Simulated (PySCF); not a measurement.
This PySCF input asks for the NMR shieldings of `F[C]1=C[O][Ge@@H]1[C](=C)CF`, C$_{5}$H$_{6}$F$_{2}$GeO; the geometry comes from GFN2-xTB.

```python
import basis_set_exchange as bse
import numpy as np
from pyscf import gto, dft
from pyscf.prop import nmr

atoms = """
C    -1.470715    1.082941    0.566209
C    -1.112623    0.163644   -0.313751
C    -2.059304   -0.810972   -0.940282
F    -1.341291   -1.623162   -1.798494
Ge    0.767049   -0.094068   -0.914667
O     1.814882    1.366962   -0.260620
C     2.628639    0.522169    0.422620
C     2.210585   -0.732927    0.268753
F     2.728711   -1.872436    0.759048
H    -2.493644    1.207019    0.889993
H    -0.739198    1.756035    0.981161
H    -2.828032   -0.315439   -1.541792
H    -2.526237   -1.468898   -0.200026
H     0.962927   -0.114759   -2.422340
H     3.453838    0.941879    0.976623
"""
names = dict.fromkeys(["C", "F", "Ge", "O", "H"], "pcSseg-1")
basis = {el: gto.basis.parse(bse.get_basis(n, elements=[el], fmt="nwchem")) for el, n in names.items()}
mol = gto.M(atom=atoms, basis=basis, charge=0, verbose=0)
mf = dft.RKS(mol, xc="PBE0")
mf.grids.level = 2
mf.grids.alignment = dft.numint.BLKSIZE   # the property module wants whole blocks of grid points
mf.conv_tol = 1e-9
mf.kernel()

calc = nmr.RKS(mf)   # GIAO
C = mf.mo_coeff
Co = C[:, mf.mo_occ > 0]
resp = mf.gen_response(singlet=True, hermi=2)
def vind(x):   # induced exchange potential for any number of trial vectors
    d = np.einsum("pi,xij,qj->xpq", C, 2 * x.reshape(-1, C.shape[1], Co.shape[1]), Co, optimize=True)
    return np.einsum("xpq,pi,qj->xij", resp(d - d.transpose(0, 2, 1)), C, Co, optimize=True).ravel()
mo1, _ = nmr.rhf.solve_mo1(calc, with_cphf=vind)
sigma = calc.kernel(mo1)
for i, s in enumerate(sigma):   # ppm
    w = np.linalg.eigvalsh((s + s.T) / 2)
    print("%2d %-2s iso %8.1f  s11 %8.1f  s22 %8.1f  s33 %8.1f" % (i, mol.atom_pure_symbol(i), w.mean(), *w))
```

Problem. What does it print?

Solution. 
```
 0 C  iso     55.9  s11    -62.2  s22     57.6  s33    172.3
 1 C  iso     26.5  s11    -67.5  s22     33.0  s33    113.9
 2 C  iso     97.4  s11     61.0  s22     80.3  s33    150.9
 3 F  iso    407.5  s11    340.9  s22    398.8  s33    482.9
 4 Ge iso   1275.9  s11   1157.8  s22   1250.3  s33   1419.6
 5 O  iso    265.0  s11    173.5  s22    304.3  s33    317.2
 6 C  iso     30.4  s11    -48.1  s22     53.7  s33     85.6
 7 C  iso     28.9  s11    -43.0  s22     55.9  s33     73.9
 8 F  iso    326.4  s11    297.9  s22    333.7  s33    347.7
 9 H  iso     25.5  s11     22.4  s22     24.7  s33     29.2
10 H  iso     25.4  s11     22.4  s22     23.2  s33     30.6
11 H  iso     26.0  s11     21.9  s22     26.3  s33     29.9
12 H  iso     26.1  s11     22.0  s22     26.2  s33     30.0
13 H  iso     24.8  s11     18.3  s22     21.3  s33     34.8
14 H  iso     24.4  s11     22.8  s22     23.8  s33     26.5
```

These numbers come from an equivalent density-fitted implementation of the same equations, which agrees with the script to about 0.01 ppm for H and up to a few tenths of a ppm for heavy atoms, so last digits may differ.

Relativistic effects, spin–orbit coupling among them, are left out; they matter for Ge and for the light atoms bonded to it.

Size and cost of the density-fitted run: 207 basis functions, 35 s wall time on 1 thread of an Arm Neoverse V2, shared host; peak memory 1 GiB.
